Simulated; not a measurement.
Reaction (ligand exchange at a Ga–C bond): `[SiH3]/C=[CH]\[GaH2]` + H–F → `[F][GaH2]` + `C=C[SiH3]`

Program: an electronic-structure code. Geometries: PBE0-D4/def2-TZVP. ΔE: electronic, gas phase. CBS: MP2 limit from def2 TZ/QZ plus the TZ coupled-cluster correction, frozen cores. This one scheme is used for every species. DFT in def2-TZVPP. B3LYP here is the variant with VWN-RPA as its local correlation; programs differ in this. HSE06 is defined as in plane-wave codes. For Ga outer-core shells are correlated without core-valence functions, which leaves a few kJ/mol of doubt a bond. Scalar relativity is left out up to krypton.

(1) Is it downhill or uphill in electronic energy at CCSD(T)/CBS, and by how much? (An estimate is asked.)

(2) What do these levels give: LDA (SPW92), BLYP-D4, r2SCAN-D4, B3LYP-D4, r2SCANh-D4, HSE06-D4, CAM-B3LYP-D4, MP2/def2-SVP, HF/def2-TZVPP, MP2/def2-TZVPP, MP2/def2-QZVPP, MP2/CBS(def2)? (An estimate is asked.)

Largest T1 diagnostic among the species: 0.014.

Results:

(1) Computed: Downhill: ΔE = -95.8 kJ/mol.

(2) Computed: LDA (SPW92) -86.0, BLYP-D4 -113.8, r2SCAN-D4 -108.7, B3LYP-D4 -112.2, r2SCANh-D4 -107.2, HSE06-D4 -97.5, CAM-B3LYP-D4 -117.7, MP2/def2-SVP -125.4, HF/def2-TZVPP -141.8, MP2/def2-TZVPP -98.4, MP2/def2-QZVPP -96.6, MP2/CBS(def2) -93.7 kJ/mol.

From BLYP to BHLYP (50 % exact exchange), in def2-TZVPP and without D4, ΔE moves by +3.8 kJ/mol. The D4 term adds +14.0 kJ/mol with B3LYP and +7.5 kJ/mol with PBE0; it sums over pairs of atoms, weighted by their polarisabilities, and B3LYP, whose exchange is more repulsive, gets the larger term.

Wall-clock times of runs on species here (2 to 11 atoms): BLYP-D4/def2-TZVPP single point (4 runs), 0.15 to 2.3 s each; PBE0-D4/def2-TZVP vibrational analysis (4 runs), 1.2 s to 2.1 min each. They ran on 2 to 4 threads of Arm Neoverse V2 (where recorded). Some hosts were shared, so the times are rough. The program was a development build.
